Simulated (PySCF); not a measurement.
## Frontier levels across methods

C₄H₇NSi.
Geometry (PBE0-D3(BJ)/def2-SVP, Å), atoms numbered from 1 in this order:
```
atom  x, y, z in Å
N1     2.2682    0.3671   -0.4055
Si2    0.8153    0.1613    0.5096
C3    -0.5731    1.3119   -0.0090
C4    -1.6577    0.5477   -0.2464
C5    -1.4939   -0.9208   -0.0918
C6    -0.2725   -1.3617    0.2701
H7     3.1267   -0.0550   -0.0701
H8     2.2250    0.3340   -1.4184
H9     1.2120    0.2951    1.9457
H10   -0.5928    2.4004   -0.0933
H11   -2.6335    0.9520   -0.5402
H12   -2.3533   -1.5781   -0.2691
H13   -0.0607   -2.4235    0.4170
```

Basis pcSseg-1 throughout (PySCF), one geometry. The structure is a single PBE0-D3(BJ)/def2-SVP conformer in the gas phase; no vibrational or solvent corrections.

Task: How do the orbital energies, the gap and the dipole change with the method?

Result: 
```
   method                    kind  HOMO (eV)  LUMO (eV)  gap (eV)  μ (D)  SCF cycles
     BLYP                     GGA      -5.34      -2.23      3.11   1.31          16
    B97-D                     GGA      -5.46      -2.30      3.16   1.29          16
      KT3                     GGA      -5.52      -2.37      3.15   1.25          17
     OPBE                     GGA      -5.52      -2.34      3.18   1.29          16
      KT2                     GGA      -5.53      -2.42      3.10   1.26          17
      PBE                     GGA      -5.53      -2.42      3.12   1.31          15
     BP86                     GGA      -5.63      -2.51      3.12   1.31          15
      LDA                     LDA      -5.70      -2.63      3.07   1.34          15
    B97-2           global hybrid      -6.35      -1.56      4.79   1.27          13
    B3LYP           global hybrid      -6.35      -1.68      4.67   1.29          14
     PBE0           global hybrid      -6.60      -1.53      5.07   1.29          14
 mPW1PW91           global hybrid      -6.62      -1.54      5.08   1.28          14
BHandHLYP           global hybrid      -7.42      -0.45      6.97   1.28          12
CAM-B3LYP  range-separated hybrid      -7.84      -0.36      7.48   1.29          12
  wB97X-D  range-separated hybrid      -8.42       0.25      8.67   1.29          13
       HF            Hartree–Fock      -8.65       2.11     10.76   1.30          10
  LC-wPBE  range-separated hybrid      -9.26       0.69      9.94   1.29          13
```

The HOMO spans 3.92 eV, from BLYP down to LC-wPBE, and the gap runs from 3.07 eV (LDA) to 10.76 eV (HF). Over the methods BLYP (0 %), B97-D (0 %), KT3 (0 %), OPBE (0 %), KT2 (0 %), PBE (0 %), BP86 (0 %), LDA (0 %), B97-2 (21 %), B3LYP (20 %), PBE0 (25 %), mPW1PW91 (25 %), BHandHLYP (50 %), HF (100 %), a straight line through the gap against the share of exact exchange rises by 0.77 eV for each 10 % (correlation coefficient 1.000). The dipole ranges from 1.25 D (KT3) to 1.34 D (LDA). This basis has no diffuse functions.

Time and hardware: 17 timed runs behind this (inputs of 13 atoms) took 5.6 to 21 s of wall time each (median 16 s), on one thread of Arm Neoverse V1. Of these: HF/pcSseg-1 NMR shielding, 5.6 s; PBE0/pcSseg-1 NMR shielding, 11 s; wB97X-D/pcSseg-1 NMR shielding, 14 s; BP86/pcSseg-1 NMR shielding, 18 s; OPBE/pcSseg-1 NMR shielding, 19 s; LC-wPBE/pcSseg-1 NMR shielding, 21 s. Each time covers all that its run computed. The hosts were shared with other jobs, which can slow a run.
